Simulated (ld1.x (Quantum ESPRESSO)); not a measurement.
**Scattering properties, ultrasoft potential for Ag**

- Element: silver
- Generator: ld1.x (Quantum ESPRESSO) 7.5
- Type: ultrasoft
- Functional: BP86
- Relativity: scalar-relativistic
- Frozen core: [Ar] 3d10
- Valence charge: 19
- Reference configuration: 4s2 4p6 4d9.5 5s0 5p0 (charge +1.5)
- Partial waves: 4s (bound): rcut 1.20, rcutus 1.40 bohr; 5s (bound, empty): rcut 1.20, rcutus 1.40 bohr; 4p (bound): rcut 1.45, rcutus 2.00 bohr; 5p (bound, empty): rcut 1.45, rcutus 2.00 bohr; 4d (bound): rcut 1.55, rcutus 1.95 bohr; 4d channel at 2.8 Ry: rcut 1.55, rcutus 1.95 bohr
- Local potential: all-electron potential smoothed inside 1.25 bohr (lloc = -1)
- Core correction: Bessel-smoothed model core inside 1.20 bohr
- Augmentation charge: built from norm-conserving waves at rcut, not smoothed further

The phase is arctan(r·u′/u) with u = r·R(r), unwrapped; energies in Ry, scanned from -10 to 5 Ry. A pole is an energy at which the radial function vanishes at the test radius. The pseudo phase is shifted by a multiple of π to meet the all-electron one at the reference energy, and phase errors are pseudo minus all-electron; the curves can meet again beyond the range given. Levels narrower than the energy grid can be missing from the lists of poles. n/a: not evaluated, since a narrow level or a reset projector energy made the automatic matching unsafe.

```json
{"channel": "s", "radius (bohr)": "2.21", "reference energy (Ry)": "-1.17", "poles, all-electron": "-8.06, 2.74", "poles, pseudo": "-8.06, 4.93", "unbroken range about the reference energy with phases within 0.05 rad": "n/a", "phase error 1 Ry above the reference energy (rad)": "n/a"}
{"channel": "p", "radius (bohr)": "2.21", "reference energy (Ry)": "-0.73", "poles, all-electron": "-5.32, 4.38", "poles, pseudo": "-5.32, 4.41", "unbroken range about the reference energy with phases within 0.05 rad": "not even at the reference energy", "phase error 1 Ry above the reference energy (rad)": "+1.153"}
{"channel": "d", "radius (bohr)": "2.21", "reference energy (Ry)": "-1.63", "poles, all-electron": "-1.15", "poles, pseudo": "-1.10", "unbroken range about the reference energy with phases within 0.05 rad": "-1.8 to -0.3", "phase error 1 Ry above the reference energy (rad)": "+0.037"}
```

A Bessel basis up to 400 Ry misses an occupied level by 1.87 Ry, so cutoffs and ghosts were not judged.

Phases in the s channel:

```tsv
E (Ry)	all-electron	pseudo
-10.00	1.403	4.542
-9.76	1.399	4.536
-9.52	1.395	4.527
-9.28	1.391	4.492
-9.04	1.384	1.414
-8.80	1.375	1.389
-8.56	1.360	1.370
-8.32	1.310	1.321
-8.08	-1.539	-1.538
-7.84	-1.712	-1.708
-7.60	-1.737	-1.732
-7.36	-1.749	-1.743
-7.12	-1.758	-1.752
-6.88	-1.765	-1.759
-6.64	-1.772	-1.766
-6.40	-1.779	-1.772
-6.16	-1.786	-1.779
-5.92	-1.794	-1.786
-5.68	-1.802	-1.792
-5.44	-1.810	-1.800
-5.20	-1.820	-1.808
-4.96	-1.830	-1.817
-4.72	-1.841	-1.826
-4.48	-1.854	-1.836
-4.24	-1.868	-1.847
-4.00	-1.884	-1.860
-3.76	-1.903	-1.874
-3.52	-1.924	-1.890
-3.28	-1.950	-1.908
-3.04	-1.981	-1.928
-2.80	-2.020	-1.952
-2.56	-2.068	-1.981
-2.32	-2.130	-2.015
-2.08	-2.213	-2.057
-1.84	-2.329	-2.108
-1.60	-2.494	-2.174
-1.36	-2.734	-2.259
-1.12	-3.062	-2.372
-0.88	-3.440	-2.527
-0.64	-3.776	-2.736
-0.40	-4.023	-3.008
-0.16	-4.194	-3.320
0.08	-4.314	-3.618
0.32	-4.400	-3.863
0.56	-4.465	-4.046
0.80	-4.515	-4.180
1.04	-4.555	-4.280
1.28	-4.588	-4.356
1.52	-4.616	-4.415
1.76	-4.639	-4.462
2.00	-4.660	-4.501
2.24	-4.679	-4.533
2.48	-4.696	-4.560
2.72	-4.711	-4.583
2.96	-4.725	-4.604
3.20	-4.739	-4.622
3.44	-4.752	-4.638
3.68	-4.765	-4.652
3.92	-4.777	-4.666
4.16	-4.789	-4.678
4.40	-4.802	-4.689
4.64	-4.815	-4.700
4.88	-4.828	-4.710
```

The run behind this needed 3.2 s of wall time on one thread (processor not recorded).
